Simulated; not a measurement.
`F[SiH](F)[SiH2]Cl` + H–F → `F[SiH2][SiH](F)F` + HCl at 400 K and 1 bar (ligand exchange at the Si–Cl bond).

Program: an electronic-structure code. Geometries: PBE0-D4/def2-TZVP. ΔE: electronic, gas phase. CCSD(T)/CBS is the MP2 limit (def2-TZVPP, def2-QZVPP) plus CCSD(T) − MP2 in def2-TZVPP, frozen cores. This one scheme is used for every species. One conformer a species, not always the lowest.

| species | CCSD(T)/CBS energy (Eh) | H − E (kJ/mol) | S (J/(mol·K)) |
| --- | --- | --- | --- |
| `F[SiH](F)[SiH2]Cl` | -1239.50061 | 122.1 | 400.7 |
| H–F | -100.39570 | 36.5 | 182.2 |
| `F[SiH2][SiH](F)F` | -879.52477 | 124.0 | 387.4 |
| HCl | -460.38127 | 29.6 | 195.4 |

H − E and S are ideal-gas, rigid-rotor, harmonic terms from PBE0-D4/def2-TZVP, for one conformer and one mirror image of each species. 1 Eh = 2625.50 kJ/mol, R = 8.31446 J/(mol·K).

Task: By hand: ΔE, ΔH, ΔS and ΔG.

Result: ΔE = (-879.52477) + (-460.38127) − (-1239.50061) − (-100.39570) = -0.00973 Eh = -25.5 kJ/mol. Δ(H − E) = 124.0 + 29.6 − 122.1 − 36.5 = -5.0, so ΔH = -30.5 kJ/mol. ΔS = 387.4 + 195.4 − 400.7 − 182.2 = -0.1 J/(mol·K). ΔG = -30.5 − 400 × (-0.1)/1000 = -30.5 kJ/mol.

Task: By hand: the equilibrium constant, and the temperature at which ΔG would vanish if ΔH and ΔS stayed fixed.

Result: log₁₀ K = −ΔG/(RT ln 10) = 4.0. ΔG = 0 at ΔH/ΔS = 305000 K, far beyond where these terms or the molecules hold.

The number of gas molecules stays the same, so ΔS is small and ΔH decides. A doubt of 5 kJ/mol in ΔE shifts log₁₀ K by 0.7 here. Other conformers and mirror images would add mixing entropy, several J/(mol·K) or more a flexible species. Modes under 60 cm⁻¹, often nearly free rotors, make the harmonic entropy too high. These are equilibria of isolated gas molecules and say nothing of rates. Largest T1 diagnostic: 0.012 (customary marks: 0.02 for closed shells, 0.045 for open ones).

Wall times of runs on species here (2 to 8 atoms): CCSD(T)/def2-QZVPP single point (2 runs), 0.75 to 0.95 s each on 2 threads; PBE0-D4/def2-TZVP relaxation (4 runs), 0.65 to 20 s each on 2 to 4 threads; MP2/def2-QZVPP single point (2 runs), 9.5 to 14 s each on 4 threads; PBE0-D4/def2-TZVP vibrational analysis (4 runs), 1.2 to 93 s each on 2 to 4 threads. They ran on AMD EPYC 7B13 or Arm Neoverse V1 (where recorded). Some hosts were shared, so the times are rough. The program was a development build.
